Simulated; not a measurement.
`C[N](C)[Y]([F])[N](C)C` + `N[SiH2]S` → `C[N](C)[Y]([NH2])[F]` + `CN(C)[SiH2]S`  (redistribution)

Isolated molecules relaxed with PBE0-D4/def2-TZVP; ΔE leaves out vibrations. CCSD(T)/CBS adds triple-zeta CCSD(T) − MP2 to the extrapolated MP2 energy (def2 sets, frozen cores). DFT in def2-TZVPP. B3LYP here is the variant with VWN-RPA as its local correlation; programs differ in this. def2 core potentials past Kr. For Y outer-core shells are correlated without core-valence functions, which leaves a few kJ/mol of doubt a bond. One conformer a species, not always the lowest.

| level | ΔE (kJ/mol) | difference from CCSD(T)/CBS |
| --- | --- | --- |
| r2SCAN-D4 | -10.3 | 1.3 |
| PBE0-D4 | -11.3 | 0.3 |
| B3LYP-D4 | -12.9 | -1.3 |
| ωB97X-V | -13.2 | -1.6 |
| ωB97M-V | -14.3 | -2.7 |
| B2PLYP | -10.4 | 1.2 |
| PBE | -8.6 | 3.0 |
| PBE0 | -9.5 | 2.1 |
| HF/def2-TZVPP | -13.5 | -1.9 |
| CCSD/CBS(def2) | -12.2 | -0.6 |
| CCSD(T)/CBS | -11.6 | 0 |

Largest T1 diagnostic among the species: 0.013.

In def2-TZVPP, CCSD(T) changes the Hartree–Fock value by +3.4 kJ/mol (the triples alone add +0.7 kJ/mol) and MP2 changes it by +3.0 kJ/mol.

CCSD(T)/CBS has its own doubt, a few kJ/mol and more with outer-core shells, so smaller differences from it don't rank the levels.

Wall-clock times of runs on species here (8 to 20 atoms): PBE0-D4/def2-TZVPP single point (4 runs), 1.9 to 4 s each on 2 to 4 threads, plus one NVIDIA H100 GPU for 2 of the runs; PBE0-D4/def2-TZVP vibrational analysis, 75 s on 2 threads. They ran on various AMD EPYC and Arm Neoverse processors. The hosts and some GPUs were shared with other jobs. The program was a development build.
